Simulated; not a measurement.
Charge is removed step by step from the 7s down level of Es, starting from [Rn] 5f11 7s(up 1, down 1). Method: scalar-relativistic Kohn-Sham, PBE, spin-polarised, spherical densities, point nucleus; open shells are filled with parallel spins first (spin-orbit coupling, left out, can overturn this in heavy ions); computed with a radial shooting solver on a logarithmic mesh with Libxc functionals.

removed (e),E - E(0) (eV),eigenvalue (eV),E minus straight line (eV)
0,0.000,-3.940,0.000
0.1,0.417,-4.413,-0.222
0.2,0.882,-4.892,-0.396
0.3,1.395,-5.378,-0.521
0.4,1.957,-5.870,-0.598
0.5,2.568,-6.369,-0.626
0.6,3.230,-6.876,-0.603
0.7,3.943,-7.390,-0.529
0.8,4.707,-7.910,-0.403
0.9,5.523,-8.423,-0.226
1,6.388,-8.850,0.000

Removing the whole electron costs 6.388 eV by Delta-SCF, against 3.940 eV from minus the eigenvalue at the starting occupation. Slater's transition state (half an electron removed) gives 6.369 eV. Integrating minus the eigenvalue over the occupation (Janak's theorem) gives 6.393 eV. In this scalar-relativistic scheme the density is built from large components alone, so the theorem holds only approximately. The mean slope of the eigenvalue, de/dn, is 4.91 eV per electron. Ionisation energy of Es in the NIST Atomic Spectra Database: 6.368 eV (measured).

Run times: 11 timed runs behind this took 0.63 to 0.66 s of wall time each (median 0.65 s), on one thread (processor not recorded).
